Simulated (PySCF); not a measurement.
# Does the structure fit the spectrum?

A compound C$_{5}$H$_{4}$F$_{4}$O$_{2}$ gives the data below (simulated from a calculation) and was assigned the structure `F[C@@H]1C=C(OC(F)(F)F)OC1`.

13C{1H} NMR (computed): δ 202.7 (C), 130.6 (C), 104.0 (CH), 95.0 (CH2), 94.2 (CH).

1H NMR (300 MHz, computed): δ 5.72 (m, 1H), 5.71 (m, 1H), 5.55 (m, 1H), 5.21 (m, 1H).

[PySCF 2.14: shielding tensors at PBE0/pcSseg-1 (GIAO); coordinates at the GFN2-xTB level; rapidly exchanging positions averaged; one conformer; relativity neglected; isolated molecule]

Scale: 1H (31.72 ppm) and 13C (186.93 ppm) against TMS (reference shieldings calculated alike).

Q: Compare with the shifts computed for the proposed structure, pairing carbons in order of shift.

A: Numbering as in the mapped SMILES `[F:1][C@@H:2]1[CH:3]=[C:4]([O:5][C:6]([F:7])([F:8])[F:9])[O:10][CH2:11]1` (H(Xn): hydrogen on atom n).

| atom | computed for proposal | given list | difference |
| --- | --- | --- | --- |
| C4 | 169.1 | 202.7 | -33.6 |
| C6 | 128.9 | 130.6 | -1.7 |
| C2 | 98.1 | 104.0 | -5.9 |
| C3 | 81.8 | 95.0 | -13.2 |
| C11 | 78.8 | 94.2 | -15.4 |

The rms difference is 17.8 ppm and the largest -33.6 ppm at C4 (alkene carbon bearing oxygen). The carbon types in order of shift don't match either: C, C, CH, CH, CH2 for the proposal against C, C, CH, CH2, CH in the data. The proposal doesn't fit.

Q: Which isomer fits?

A: SMILES O=C1CO[C@@H]1[C@H](F)C(F)(F)F.

Carbon types of the structure: 2 × C, 2 × CH, 1 × CH2, which accounts for all hydrogens. δC 202.7: ketone carbonyl carbon; the double bond to the heteroatom, with no lone-pair donor beside it, deshields it most. δC 130.6: CF3 carbon; 3 electronegative neighbours deshield it. δC 104.0: sp3 CH bonded to O, α to a carbonyl; pulled downfield by the heteroatom. δC 95.0: sp3 CH2 bonded to O, α to a carbonyl; deshielded by the electronegative neighbour.

This is the structure that produced the data.

Splittings by 19F in the carbon and heteronuclear signals aren't shown, as no couplings were computed. Shifts are as computed. Against solution values, carbons near 30 ppm lie about +3 ppm off and those near 130 ppm about +5 ppm. Of 1309 compounds with measured shifts, 239 miss one by over three times the rms of a fit or turn the order of signals round; such compounds aren't used in these exercises. Multiplicities follow the n + 1 count of equivalent neighbours, as no J values were calculated; m marks all less simple cases, F and P coupling included.

Of two timed runs behind this (PBE0/pcSseg-1 NMR shielding; inputs of 15 atoms), the shorter took 53 s of wall time and the longer 68 s, on one thread of Arm Neoverse N1 (where recorded). Some hosts were shared, so the times are rough.
